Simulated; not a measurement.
A set of 12 reactions (carbene extrusion), with CCSD(T)/CBS values in kJ/mol:

| reaction | ΔE |
| --- | --- |
| `CS[SiH](F)S` → `[CH2]` (triplet) + `F[SiH](S)S` | 426.5 |
| `O[Si](O)(F)CF` → `[CH]F` + `O[SiH](O)F` | 383.7 |
| `CB(N)O` → `[CH2]` (triplet) + `NBO` | 476.9 |
| `NC[SiH](N)F` → `[CH2]` (triplet) + `N[SiH](N)F` | 317.4 |
| `[CH3][Al]1[CH2][CH2]1` → `[CH2]1[CH2][AlH]1` + `[CH2]` (triplet) | 481.0 |
| `COB(C)Br` → `COBBr` + `[CH2]` (triplet) | 491.6 |
| `F[CH2][GeH]([F])[SiH3]` → `[CH]F` + `[F][GeH2][SiH3]` | 375.6 |
| `[OH][AlH][CH2]S` → `[CH2]` (triplet) + `[OH][AlH][SH]` | 306.7 |
| `CC1(S)[SiH2]S1` → `[CH2]` (triplet) + `SC1[SiH2]S1` | 444.1 |
| `CCC(O)CC` → `[CH2]` (triplet) + `CCC(C)O` | 434.4 |
| `C#C[SiH](F)CF` → `C#C[SiH](F)F` + `[CH2]` (triplet) | 208.5 |
| `CC1=CC1` → `C1=CC1` + `[CH2]` (triplet) | 457.5 |

Program: an electronic-structure code. Geometries: PBE0-D4/def2-TZVP. ΔE: electronic, gas phase. CCSD(T)/CBS adds triple-zeta CCSD(T) − MP2 to the extrapolated MP2 energy (def2 sets, frozen cores). Small cases extrapolate CCSD(T) itself. Functionals use def2-TZVPP. B3LYP here is the variant with VWN-RPA as its local correlation; programs differ in this. Triplets are unrestricted, without spin–orbit coupling. For Br, Ge outer-core shells are correlated without core-valence functions, which leaves a few kJ/mol of doubt a bond. Scalar relativity is left out up to krypton. One conformer a species, not always the lowest.

(1) Give the mean, mean absolute and largest difference (level minus CCSD(T)/CBS, kJ/mol) for: r2SCAN-D4, PBE0-D4, B3LYP-D4, ωB97M-V, PBE, r2SCAN, PBE0, HF/def2-TZVPP, MP2/def2-TZVPP, CCSD/def2-TZVPP, HF/def2-QZVPP, SCS-MP2/def2-QZVPP, HF/CBS(def2), MP2/CBS(def2). (Estimate.)

The largest T1 diagnostic in the set is 0.018, for `[CH]F` (customary mark 0.02).

CCSD(T)/CBS is a level of theory with its own doubt, and the functionals carry their triple-zeta basis error, so these figures describe this set and don't rank the functionals.

Answers

(1) The program gave:
```
             level    mean  mean absolute  largest
         r2SCAN-D4   -13.6           20.8    -24.7
           PBE0-D4     4.5            6.7     26.0
          B3LYP-D4    -4.1            5.4     -9.5
           ωB97M-V     3.5            4.0     11.8
               PBE     5.0            6.3     22.0
            r2SCAN   -15.4           22.0    -27.3
              PBE0    -1.4            8.4     19.4
     HF/def2-TZVPP  -133.7          133.7   -158.1
    MP2/def2-TZVPP     4.4            5.8     22.0
   CCSD/def2-TZVPP   -20.8           20.8    -26.3
     HF/def2-QZVPP  -134.2          134.2   -158.2
SCS-MP2/def2-QZVPP     8.2            8.2     11.5
      HF/CBS(def2)  -134.3          134.3   -158.2
     MP2/CBS(def2)    15.0           15.0     28.1
```

Wall-clock times of runs on species here (3 to 18 atoms): PBE0-D4/def2-TZVPP single point (26 runs), 0.3 to 6 s each on 2 to 4 threads, plus one NVIDIA H100 GPU for one of the runs; CCSD(T)/def2-QZVPP single point (5 runs), 5.5 to 39 s each on 2 threads, plus one NVIDIA H100 GPU for 3 of the runs; MP2/def2-QZVPP single point (20 runs), 3.1 to 47 s each on 2 to 4 threads, plus one NVIDIA H100 GPU for 2 of the runs; PBE0-D4/def2-TZVP vibrational analysis (22 runs), 1.9 s to 5.1 min each on 2 to 4 threads. They ran on various AMD EPYC, Arm Neoverse and Intel Xeon processors (where recorded). Some hosts and some GPUs were shared, and the program was a development build.
